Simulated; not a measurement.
Values are calculated unless marked as measured or tabulated.
Species: Rn42+. Configuration: [Kr] 4d8 (the NIST ground configuration). Code: a radial shooting solver on a logarithmic mesh with Libxc functionals. Model: scalar-relativistic Kohn-Sham, r2SCAN, spin-polarised, spherical densities, finite nucleus; open shells are filled with parallel spins first (spin-orbit coupling, left out, can overturn this in heavy ions); meta-GGA in the generalised Kohn-Sham scheme; Fermi nuclear charge, rms radius 5.6915 fm.

Normalised radial functions P(r) = r R(r), r in bohr:

r          4s down    4p up  4d down
0.0009424   0.2485   0.0084   0.0000
0.001198    0.2918   0.0124   0.0001
0.001523    0.3399   0.0182   0.0001
0.001936    0.3920   0.0269   0.0003
0.002461    0.4459   0.0395   0.0005
0.003129    0.4984   0.0579   0.0010
0.003977    0.5439   0.0845   0.0019
0.005056    0.5742   0.1224   0.0035
0.006428    0.5779   0.1755   0.0067
0.008171    0.5406   0.2482   0.0125
0.01039     0.4463   0.3440   0.0231
0.01321     0.2808   0.4640   0.0423
0.01679     0.0389   0.6030   0.0759
0.02134    -0.2652   0.7440   0.1332
0.02713    -0.5840   0.8521   0.2263
0.03449    -0.8276   0.8711   0.3688
0.04384    -0.8727   0.7304   0.5695
0.05574    -0.6055   0.3725   0.8188
0.07085    -0.0084  -0.1920   1.0693
0.09007     0.7412  -0.8210   1.2189
0.1145      1.2487  -1.2205   1.1184
0.1456      1.0757  -1.0543   0.6336
0.1851      0.1015  -0.2010  -0.2272
0.2352     -1.2103   1.0112  -1.2078
0.2991     -2.0342   1.8919  -1.8604
0.3802     -1.8939   1.9216  -1.8470
0.4833     -1.1230   1.2584  -1.2670
0.6144     -0.4160   0.5258  -0.5833
0.781      -0.0889   0.1304  -0.1674
0.9929     -0.0097   0.0172  -0.0268

4s down: eigenvalue -2719.9 eV, 3 radial nodes at r = 0.0174, 0.0711, 0.189 bohr, <r> = 0.333 bohr, 90 % of the charge inside 0.472 bohr. 4p up: eigenvalue -2447.0 eV, 2 radial nodes at r = 0.0658, 0.193 bohr, <r> = 0.348 bohr, 90 % of the charge inside 0.497 bohr. 4d down: eigenvalue -2147.2 eV, 1 radial node at r = 0.175 bohr, <r> = 0.348 bohr, 90 % of the charge inside 0.507 bohr.

Run time: the calculation behind this took 0.15 s (wall time) on one thread (processor not recorded).
